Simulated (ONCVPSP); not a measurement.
# Pseudopotential generation for I: ONCV, BLYP, scalar-relativistic.

The input file (ONCVPSP 4.0.1):

```
# ATOM AND REFERENCE CONFIGURATION
# atsym  z   nc   nv     iexc    psfile
  I 53.00    9    2  -106131      upf
#
#   n    l    f
    1    0    2.00
    2    0    2.00
    2    1    6.00
    3    0    2.00
    3    1    6.00
    3    2   10.00
    4    0    2.00
    4    1    6.00
    4    2   10.00
    5    0    2.00
    5    1    4.00
#
# PSEUDOPOTENTIAL AND OPTIMIZATION
# lmax
    2
#
#   l,   rc,      ep,       ncon, nbas, qcut
    0    1.50    0.00    3    6    4.30
    1    2.10    0.00    4    9    4.70
    2    1.80    0.36    4    8    4.90
#
# LOCAL POTENTIAL
# lloc, lpopt,  rc(5),   dvloc0
    4    3    1.40    1.00
#
# VANDERBILT-KLEINMAN-BYLANDER PROJECTORs
# l, nproj, debl
    0    2    0.80
    1    2    0.60
    2    2    0.50
#
# MODEL CORE CHARGE
# icmod, fcfact, rcfact
    0    0.00    0.00
#
# LOG DERIVATIVE ANALYSIS
# epsh1, epsh2, depsh
   -2.00    5.00    0.02
#
# OUTPUT GRID
# rlmax, drl
    6.00    0.01
#
# TEST CONFIGURATIONS
# ncnf
    4
# nvcnf
#   n    l    f
    2
    5    0    2.00
    5    1    5.00
#
    2
    5    0    2.00
    5    1    3.00
#
    2
    5    0    2.00
    5    1    2.00
#
    2
    5    0    1.00
    5    1    5.00
#
```

Command:

```bash
oncvpsp.x < I.dat > I.out
```

The program printed (shortened: citation, most of the input echo, consistency checks and plot data are left out):

```
ONCVPSP  (Optimized Norm-Conservinng Vanderbilt PSeudopotential)
scalar-relativistic version 4.0.1

#   n    l    f        energy (Ha)
    1    0    2.00    -1.2127080E+03
    2    0    2.00    -1.8766137E+02
    2    1    6.00    -1.6847906E+02
    3    0    2.00    -3.8142527E+01
    3    1    6.00    -3.1927982E+01
    3    2   10.00    -2.2618132E+01
    4    0    2.00    -6.9763244E+00
    4    1    6.00    -5.0282042E+00
    4    2   10.00    -2.1892141E+00
    5    0    2.00    -9.5974468E-01
    5    1    4.00    -5.5790979E-01

Reference configufation results
  iterations    29
  all-electron total energy (Ha)   -7.11666182D+03

Begin loop to  construct optimized pseudo wave functions
and semi-local pseudopoentials for all angular momenta

WARNING wellstate: negative energy specified for n= 6 l=  0
WARNING scattering state with energy  0.25000000
WARNING will be used for the first projector

   Wellstate for l =  0  n =  6
     eigenvalue =   0.2500
     asymptotic potential =   0.7500
     half-point radius =  3.5243

Calculating optimized projector #   1

 for l=   0

    Fraction of norm inside rc  0.258292
    Optimizing pswf for qcut=   4.30 a_B^-1,  ecut=   9.27 Ha
    Residual kinetic energy error=  6.66D-04 Ha
 ERROR pspot:  first pseudo wave function has node,          program will stop
 ERROR pspot: try changing psp parameters for this l
```

The run stopped because the optimised pseudo-wave of the first projector has a node, so the radial equation cannot be inverted for a potential.

The run took about 0.26 s on one core of a shared server CPU.
